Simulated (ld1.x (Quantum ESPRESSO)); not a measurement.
**radon: ultrasoft pseudisation with PBE, scalar-relativistic reference atom.**

```
Element                 : radon (Rn)
Generator               : ld1.x (Quantum ESPRESSO) 7.5
Type                    : ultrasoft
Functional              : PBE
Relativity              : scalar-relativistic
Frozen core             : [Xe] 4f14
Valence charge          : 18
Reference configuration : 5d10 6s2 6p6
Partial waves           : 6s (bound): rcut 1.30, rcutus 1.65 bohr; 6s channel at -1.25 Ry: rcut 1.30, rcutus 1.65 bohr; 6p (bound): rcut 1.45, rcutus 1.75 bohr; 6p channel at 2.05 Ry: rcut 1.45, rcutus 1.75 bohr; 5d (bound): rcut 1.95, rcutus 2.05 bohr; 5d channel at -2.95 Ry: rcut 1.95, rcutus 2.05 bohr; 5f channel at 0.05 Ry: rcut 1.40, rcutus 1.60 bohr; 5f channel at 1.9 Ry: rcut 1.40, rcutus 1.60 bohr
Local potential         : all-electron potential smoothed inside 1.45 bohr (lloc = -1)
Core correction         : none
Augmentation charge     : PSQ, inside the norm-conserving radii
```

All-electron outer shells of the reference configuration (PBE, scalar-relativistic, ld1.x):

| shell | level (eV) | outermost node (bohr) | outermost maximum (bohr) |
| --- | --- | --- | --- |
| 5s | -201.65 | 0.42 | 0.72 |
| 5p | -127.78 | 0.45 | 0.81 |
| 5d | -46.27 | 0.48 | 0.94 |
| 6s | -21.88 | 0.90 | 1.64 |
| 6p | -7.71 | 1.04 | 2.06 |

Task: Does the generator finish with these settings?

Result: Yes, a potential is produced and its reference levels are reproduced.

Task: What does a ghost test show?

Result: Ghost states, extra bound levels that the all-electron valence spectrum of the same l lacks: s at -167.7 eV, p at -70.5 eV (d not tested). A true bound ghost makes a file unfit for plane-wave use. The logarithmic derivative shows an extra or strongly shifted pseudo pole above the reference energy (d near -2.63 Ry).

Task: Is the overlap operator S = 1 + Σ q|β⟩⟨β| positive definite (Bessel basis up to 400 Ry)?

Result: No: its lowest eigenvalue is -1.355, in the d channel, so the generalised eigenproblem breaks down once the basis is large enough.

Its largest configuration-test error is -73 meV (5d10 6s2 6p3). Test run stopped at test 6 of 7 (negative rho).

Its overlap operator is not positive definite in a basis up to 400 Ry (lowest eigenvalue d -1.35), so the file is unfit for use: the generalised eigenproblem breaks down once the basis is large enough, and its test numbers describe a broken file.

The run behind this took 2.1 s on one thread (processor not recorded).
